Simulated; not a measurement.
C$_{6}$H$_{10}$Cl$_{2}$Si, SMILES `C=CC[Si](Cl)(Cl)CC=C`, relaxed with RKS PBE-D4/def2-SVP in the Gaussian-basis code of the program from a rough embedded geometry. The force threshold is 0.03 eV/Å; the program also tests the step.

Charge 0, multiplicity 1.

Start:

```xyz
19

C    -2.957   -0.554    0.923
C    -1.749   -0.618    0.477
C    -0.555   -0.515    1.358
Si    0.651    0.942    0.987
Cl   -0.355    2.673    1.591
Cl    2.239    0.842    2.258
C     1.173    1.090   -0.761
C     1.926   -0.087   -1.331
C     1.495   -0.828   -2.287
H    -3.831   -0.591    0.272
H    -3.211   -0.306    1.998
H    -1.567   -0.815   -0.587
H     0.014   -1.406    1.213
H    -0.823   -0.494    2.430
H     1.798    1.960   -0.836
H     0.285    1.332   -1.367
H     2.881   -0.295   -0.873
H     2.062   -1.661   -2.665
H     0.524   -0.671   -2.800
```

```csv
step,energy (eV),largest force (eV/Å),largest move (Å)
1,-39272.3108,4.281,0.000
2,-39272.7431,0.891,0.157
3,-39272.7859,0.730,0.154
4,-39272.8292,0.162,0.200
5,-39272.8364,0.187,0.057
6,-39272.8404,0.104,0.031
7,-39272.8453,0.094,0.102
8,-39272.8470,0.114,0.072
9,-39272.8483,0.138,0.118
10,-39272.8494,0.120,0.027
11,-39272.8505,0.057,0.014
12,-39272.8505,0.056,0.001
13,-39272.8506,0.042,0.027
14,-39272.8511,0.016,0.024
```

End:

```xyz
19

C    -2.824   -0.284    0.719
C    -1.590   -0.743    0.441
C    -0.412   -0.683    1.370
Si    0.586    0.893    1.072
Cl   -0.512    2.527    1.756
Cl    2.358    0.786    2.173
C     1.027    1.171   -0.744
C     1.798    0.009   -1.295
C     1.326   -0.898   -2.171
H    -3.634   -0.335   -0.024
H    -3.068    0.157    1.700
H    -1.386   -1.161   -0.561
H     0.282   -1.535    1.217
H    -0.716   -0.677    2.438
H     1.610    2.116   -0.793
H     0.073    1.333   -1.289
H     2.826   -0.111   -0.906
H     1.947   -1.741   -2.511
H     0.309   -0.822   -2.591
```

It took 23 s on 5 threads of an AMD EPYC 7R13 on a shared host and a share of an NVIDIA H100 80 GB, with 0.86 GiB of host memory at the peak.
